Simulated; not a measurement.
Basis sets compared for [Mn(bpy)2]2+ (C20H16MnN4²⁺). The state is a sextet with charge 2. Geometry r2SCAN-D4/def2-SVP. The program on 2 threads of AMD EPYC 7R13 on a shared host and a share (18 GiB) of an NVIDIA H100 80GB HBM3; times are rough, and most runs start from earlier orbitals.

```xyz
41

Mn   -0.0021    0.0004    0.0003
N     0.2671   -1.7068   -1.2004
C     0.8610   -1.7366   -2.4080
C     0.9989   -2.9103   -3.1441
C     0.4986   -4.0956   -2.6006
C    -0.1177   -4.0680   -1.3481
C    -0.2240   -2.8545   -0.6593
C    -0.8609   -2.7278    0.6745
C    -1.4118   -3.8104    1.3692
C    -1.9917   -3.6000    2.6217
C    -2.0115   -2.3112    3.1595
C    -1.4467   -1.2774    2.4175
N    -0.8869   -1.4771    1.2098
H     1.2383   -0.7842   -2.7956
H     1.4879   -2.8899   -4.1207
H     0.5864   -5.0387   -3.1468
H    -0.5102   -4.9906   -0.9188
H    -1.3930   -4.8149    0.9445
H    -2.4248   -4.4394    3.1724
H    -2.4555   -2.1051    4.1361
H    -1.4403   -0.2512    2.8003
N    -0.8726    1.8207   -0.5978
C    -2.0716    1.9645   -1.1922
C    -2.5795    3.2078   -1.5592
C    -1.8081    4.3420   -1.2966
C    -0.5639    4.1962   -0.6801
C    -0.1111    2.9176   -0.3363
C     1.1949    2.6649    0.3202
C     2.0955    3.6817    0.6567
C     3.3039    3.3530    1.2741
C     3.5925    2.0137    1.5451
C     2.6543    1.0502    1.1849
N     1.4886    1.3640    0.5896
H    -2.6423    1.0485   -1.3791
H    -3.5580    3.2794   -2.0396
H    -2.1707    5.3369   -1.5692
H     0.0427    5.0785   -0.4724
H     1.8648    4.7261    0.4427
H     4.0142    4.1403    1.5408
H     4.5265    1.7154    2.0267
H     2.8390   -0.0120    1.3783
```

Single mean-field runs in def2-SVP, def2-TZVP are fitted with def2-universal-jkfit.

| level | functions | energy (Eh) | HOMO (eV) | LUMO (eV) | wall time |
| --- | --- | --- | --- | --- | --- |
| PBE-D4/def2-SVP | 447 | -2139.1612 | -11.86 | -9.48 | 7.5 s |
| PBE0-D4/def2-SVP | 447 | -2139.2574 | -13.46 | -8.58 | 7.5 s |

Question: Estimate the rows for PBE-D4/def2-TZVP (with forces), PBE0-D4/def2-TZVP (with forces).

Answer: 
```tsv
level	functions	energy (Eh)	HOMO (eV)	LUMO (eV)	wall time
PBE-D4/def2-TZVP (with forces)	885	-2140.3531	-11.82	-9.53	11 s
PBE0-D4/def2-TZVP (with forces)	885	-2140.4377	-13.37	-8.56	14 s
```
